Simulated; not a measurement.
System: C3H6Cl2Si, net charge 0, singlet state. 
Geometry from a B3LYP-D3(BJ)/def2-TZVP optimisation:
```xyz
12

Si     2.6699    -0.0707     0.7293
C      1.5428    -0.6103    -0.6976
C      0.3939     0.3238    -0.8611
C     -0.8158     0.1741    -0.3326
Cl    -2.0784     1.3425    -0.5455
Cl    -1.2689    -1.1973     0.6261
H      3.1673     1.3017     0.4749
H      1.9080    -0.0827     1.9971
H      3.8259    -0.9933     0.8334
H      2.1392    -0.6342    -1.6127
H      1.2022    -1.6270    -0.4965
H      0.5602     1.2312    -1.4291
```
Charge 0, spin multiplicity 1.

Atomisation energy built up term by term with the program (kcal/mol; UHF references for open shells; valence terms freeze the core; atomic spin-orbit terms are left out). CBS marks a two-point X^-3 extrapolation of the correlation energy; Hartree-Fock from the larger set.

| term | basis | kcal/mol |
|---|---|---|
| Hartree-Fock | cc-pV(Q+d)Z | … |
| CCSD correlation | CBS(cc-pV(T+d)Z,cc-pV(Q+d)Z) | 255.39 |
| (T) | CBS(cc-pV(T+d)Z,cc-pV(Q+d)Z) | … |
| core correlation | cc-pwCVTZ | 3.72 |
| scalar relativity (X2C) | cc-pVTZ-DK against cc-pVTZ | -1.56 |
| sum: De |  | … |

Task: Some entries are withheld; supply them.

Result: 
- Hartree-Fock, kcal/mol: 750.65
- (T), kcal/mol: 20.45
- sum: De, kcal/mol: 1028.6
